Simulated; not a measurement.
Md+, configuration [Rn] 5f13 7s1 (the NIST ground configuration). Method: scalar-relativistic Kohn-Sham, PBEsol, spin-polarised, spherical densities, finite nucleus; open shells are filled with parallel spins first (spin-orbit coupling, left out, can overturn this in heavy ions); Fermi nuclear charge, rms radius 5.89 fm (estimated from 0.836 A^(1/3) + 0.57 fm); computed with a radial shooting solver on a logarithmic mesh with Libxc functionals.

Unscreened Slater integrals over Kohn-Sham orbitals (cm^-1). They are taken over the spin-up orbitals.

F0(7s,7s): 57947
F0(7s,5f): 73464
G3(7s,5f): 3915.7
F0(7s,6p): 71018
G1(7s,6p): 7763.0
F0(7s,6s): 72793
G0(7s,6s): 2642.6
F0(5f,5f): 186020
F2(5f,5f): 90864
F4(5f,5f): 59001
F6(5f,5f): 43228
F0(5f,6p): 142740
F2(5f,6p): 60731
G2(5f,6p): 38940
G4(5f,6p): 28575
F0(5f,6s): 169450
G3(5f,6s): 51474
F0(6p,6p): 124940
F2(6p,6p): 67847
F0(6p,6s): 138730
G1(6p,6s): 83012
F0(6s,6s): 160610

Derived for the open shells (J is the average intra-shell exchange parameter used in DFT+U). 5f: F4/F2 = 0.649, F6/F2 = 0.476, J = (286 F2 + 195 F4 + 250 F6)/6435 = 7506 cm^-1.

The calculation behind this took 0.29 s on one thread (processor not recorded).
